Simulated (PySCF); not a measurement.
ThS: from constants to spectrum

RHF-CCSD(T) constants of ThS, singlet, about 0.2 electrons in the 5f shell (Mulliken) (basis Th ANO-RCC-VDZP, S ANO-RCC-VDZP; spin-free X2C with a Gaussian nucleus; PySCF 2.14; masses 232.0380 and 31.9721 u):

| Quantity | Value |
| --- | --- |
| ωe | 470.2 cm⁻¹ |
| ωexe | 0.957 cm⁻¹ |
| Be | 0.10524 cm⁻¹ |
| αe | 0.000289 cm⁻¹ |
| D (centrifugal) | 2.11e-08 cm⁻¹ |
| De to Th (6d2 7s2) + S | 6.07 eV |

Give the vibrational terms G(v) and spacings up to v = 6.

G(v) = ωe(v+½) − ωexe(v+½)².

```csv
v,G(v) (cm⁻¹),G(v) − G(v−1),Bv (cm⁻¹)
0,234.9,,0.1051
1,703.1,468.3,0.1048
2,1169.5,466.4,0.1045
3,1634.0,464.5,0.1042
4,2096.5,462.5,0.1039
5,2557.2,460.6,0.1037
6,3015.9,458.7,0.1034
```

How well does the Morse estimate ωe²/(4ωexe) reproduce De, and what is D0?

It gives 7.16 eV, 118 % of the computed De. D0 = De − G(0) = 6.07 − 0.03 = 6.04 eV.

Correlated steps freeze 39 core orbitals. Correlated levels converge slowly with the basis: in double zeta they bind strong bonds too weakly, by up to about 1 eV, and carry superposition errors of some tenths. These are scalar-relativistic numbers at best; spin–orbit coupling would shift them, the dissociation energy most. Where the molecule has an RHF reference, its open-shell atoms are computed with UHF. The CCSD T1 diagnostic is raised, a sign that a single reference may not be enough here.
